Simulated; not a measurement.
Starting geometry of a relaxation: H6OSi3, drawn as O/[SiH]=[SiH]/[SiH3].

```xyz
10

Si     1.5235     0.4047    -0.0389
Si    -0.0927    -0.7812     0.2592
Si    -2.1403     0.0130    -0.1428
O      3.1187    -0.2076     0.2721
H      1.3439     1.7830    -0.5184
H      0.0830    -2.1600     0.7387
H     -2.2396     0.4113    -1.5547
H     -2.3863     1.1817     0.7149
H     -3.1358    -1.0296     0.1469
H      3.9255     0.3848     0.1231
```
Charge 0, spin multiplicity 1.

Task: Where does a relaxation with PBE/def2-TZVP, restricted take it?

Result: After 8 energy evaluations the energy has fallen by 9.81 kcal/mol and the intended bonds are there. The end point (Cs): saddle of order 2, 245i, 88i cm⁻¹. The lowest imaginary mode moves mainly H6, H5. The symmetry of the start probably held the run here.
Pushed off the saddle, the structure relaxes by a further 4.89 kcal/mol and now the bonds are those of the previous point (now against before: Si–Si 2.21/2.35 against 2.15/2.32 Å; sorted bond angles differing by up to 22°; O–Si–Si–Si torsions 152° against 180°). The end point (C1): minimum.

Final geometry:
```xyz
10

Si     1.4169     0.2184    -0.1431
Si    -0.1042    -1.3789     0.0336
Si    -2.0016     0.0112    -0.0814
O      2.9538     0.1795     0.4788
H      1.4001     1.1828    -1.2982
H      0.0543    -1.9211     1.4324
H     -1.7572     1.0700    -1.1152
H     -2.3906     0.6793     1.2013
H     -3.1819    -0.7897    -0.5417
H      3.6094     0.7548     0.0516
```

Another start of this set ends 16.9 kcal/mol lower at this level ([SiH3][Si@H]1O[SiH2]1; C1). Bonds are judged by distance (1.2 times the sum of covalent radii, 1.32 for bridging hydrogen, 1.5 where pieces are held stiffly; atoms across a flat four-ring of two O, N, S or halogen bridges, and doubly bridged s-block atoms, are not joined).
